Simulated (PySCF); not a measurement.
C₅H₁₆GaN (SMILES CN(C)C.[CH3][GaH][CH3]), singlet, at a GFN2-xTB geometry (such geometries of metal compounds can be far from the true shape) (in this run its highest filled SCF level lies above zero, so its values depend strongly on the basis, on diffuse functions most of all), atoms displaced at random by about 0.03 Å a coordinate; PBE0/STO-3G, gradient run with PySCF.

PySCF was given this input:
```python
from pyscf import gto, scf, dft

mol = gto.M(
    atom='''
Ga    0.35384980    0.85003914    0.24910634
H     1.80675262    0.86965817   -0.38198568
C     0.22012616    0.74982939    2.25051187
H     0.47251337    1.68677411    2.67256599
H     0.97219492   -0.04528956    2.75643626
H    -0.78393038    0.42087015    2.57407894
C    -1.04168822    2.06938742   -0.70835525
H    -0.81699548    3.08502331   -0.45827768
H    -2.03517791    1.76778203   -0.38870080
H    -0.94910211    1.96575925   -1.78928797
C     0.10559887   -1.18505998   -1.94883628
N    -0.05667456   -1.19192212   -0.46996053
C    -1.37875395   -1.57348032   -0.07932778
C     0.92137771   -2.06415477    0.04588825
H    -0.03837872   -2.17321537   -2.38152858
H     1.00229350   -0.80628006   -2.23153505
H    -0.73011853   -0.56436856   -2.34110430
H    -1.50797650   -1.49773681    0.96946672
H    -1.64993733   -2.60434035   -0.46145491
H    -2.13269649   -0.94249712   -0.46831878
H     0.77523099   -3.12150556   -0.34298387
H     1.94225885   -1.69238662   -0.07235865
H     0.82391953   -2.04617336    1.13959176
''',
    basis='sto-3g',
    verbose=4,
)

mf = dft.RKS(mol)
mf.xc = 'pbe0'
mf.kernel()
g = mf.nuc_grad_method()
grad = g.kernel()
```

What the program printed (banner, timings and long lists left out):

```
PySCF version 2.14.0

[INPUT] verbose = 4
[INPUT] num. atoms = 23
[INPUT] num. electrons = 84
[INPUT] charge = 0
[INPUT] spin (= nelec alpha-beta = 2S) = 0
[INPUT] symmetry False subgroup None
[INPUT] Mole.unit = angstrom
[INPUT] Symbol           X                Y                Z      unit          X                Y                Z       unit  Magmom
[...]
nuclear repulsion = 599.523969756071
number of shells = 42
number of NR pGTOs = 192
number of NR cGTOs = 64
basis = sto-3g
ecp = {}

******** <class 'pyscf.dft.rks.RKS'> ********
method = RKS
initial guess = minao
damping factor = 0
level_shift factor = 0
DIIS = <class 'pyscf.scf.diis.CDIIS'>
diis_start_cycle = 1
diis_space = 8
diis_damp = 0
SCF conv_tol = 1e-09
SCF conv_tol_grad = None
SCF max_cycles = 50
direct_scf = True
direct_scf_tol = 1e-13
XC library pyscf.dft.libxc version 7.1.2
    S. Lehtola, C. Steigemann, M. J. T. Oliveira, and M. A. L. Marques,  SoftwareX 7, 1–5 (2018)
XC functionals = pbe0
    C. Adamo and V. Barone,  J. Chem. Phys. 110, 6158 (1999)
    M. Ernzerhof and G. E. Scuseria,  J. Chem. Phys. 110, 5029 (1999)
radial grids:
    Treutler-Ahlrichs [JCP 102, 346 (1995); DOI:10.1063/1.469408] (M4) radial grids

becke partition: Becke, JCP 88, 2547 (1988); DOI:10.1063/1.454033
pruning grids: <function nwchem_prune>
grids dens level: 3
symmetrized grids: False
atomic radii adjust function: <function treutler_atomic_radii_adjust>
small_rho_cutoff = 0
Set gradient conv threshold to 3.16228e-05
Initial guess from minao.
tot grids = 262328
init E= -2151.65434179433
[...]
cycle= 1 E= -2153.2640454641  delta_E= -1.61  |g|= 0.687  |ddm|= 5.44
[...]
cycle= 2 E= -2099.00329396351  delta_E= 54.3  |g|= 6.32  |ddm|= 12.1
[...]
cycle= 3 E= -2153.45204185498  delta_E= -54.4  |g|= 0.427  |ddm|= 12.1
[...]
cycle= 4 E= -2153.52288989902  delta_E= -0.0708  |g|= 0.128  |ddm|= 0.783
[...]
cycle= 5 E= -2153.52873997897  delta_E= -0.00585  |g|= 0.0683  |ddm|= 0.403
[...]
cycle= 6 E= -2153.53005466547  delta_E= -0.00131  |g|= 0.0336  |ddm|= 0.0854
[...]
cycle= 7 E= -2153.53039741573  delta_E= -0.000343  |g|= 0.0152  |ddm|= 0.0405
[...]
cycle= 8 E= -2153.53049022375  delta_E= -9.28e-05  |g|= 0.00521  |ddm|= 0.0367
[...]
cycle= 9 E= -2153.5305032734  delta_E= -1.3e-05  |g|= 0.000928  |ddm|= 0.0171
[...]
cycle= 10 E= -2153.53050402259  delta_E= -7.49e-07  |g|= 0.000439  |ddm|= 0.00409
[...]
cycle= 11 E= -2153.53050440122  delta_E= -3.79e-07  |g|= 0.000104  |ddm|= 0.00489
[...]
cycle= 12 E= -2153.53050442263  delta_E= -2.14e-08  |g|= 4.48e-05  |ddm|= 0.0012
[...]
cycle= 13 E= -2153.53050442526  delta_E= -2.63e-09  |g|= 2.1e-05  |ddm|= 0.000255
[...]
cycle= 14 E= -2153.5305044268  delta_E= -1.54e-09  |g|= 1.01e-05  |ddm|= 0.000266
[...]
cycle= 15 E= -2153.53050442736  delta_E= -5.62e-10  |g|= 3.91e-06  |ddm|= 0.000229
[...]
Extra cycle  E= -2153.53050442738  delta_E= -2.41e-11  |g|= 3.41e-06  |ddm|= 2.62e-05
converged SCF energy = -2153.53050442738

******** <class 'pyscf.grad.rks.Gradients'> for <class 'pyscf.dft.rks.RKS'> ********
unit = Eh/Bohr
grid_response = False
--------------- RKS gradients ---------------
         x                y                z
0 Ga    -0.0211593827    -0.0257449929    -0.0051870670
1 H     0.0570178427     0.0087712174    -0.0194040876
2 C    -0.0297433672     0.0874453608     0.0448602056
3 H    -0.0018164132    -0.0292768375    -0.0144314788
4 H     0.0378557967    -0.0422815308     0.0285514249
5 H    -0.0050062753    -0.0092393837    -0.0036305816
6 C    -0.0473402704     0.0687387034    -0.0188230720
7 H     0.0020195266    -0.0186664483    -0.0078540654
8 H     0.0088774810    -0.0083256032     0.0015103544
9 H     0.0045574126    -0.0005887881     0.0047339753
10 C     0.1062360432     0.0105055656     0.0045097553
11 N    -0.0190072501    -0.1040935720     0.0297941964
12 C     0.0484363733     0.0606179915     0.0147996026
13 C    -0.0472025551     0.0706377682    -0.0558916937
14 H    -0.0020316566     0.0147738455    -0.0007547927
15 H    -0.0764468541    -0.0339586251     0.0186606955
16 H    -0.0132196584     0.0007336630     0.0010560273
17 H    -0.0041075619     0.0065323925    -0.0373250006
18 H    -0.0093138759    -0.0144465912    -0.0137000051
19 H     0.0183626578    -0.0305378789     0.0224659162
20 H    -0.0090531741    -0.0214413500    -0.0085995065
21 H    -0.0035756016    -0.0007047345     0.0187704893
22 H     0.0056892527     0.0105441865    -0.0041173231
----------------------------------------------
```
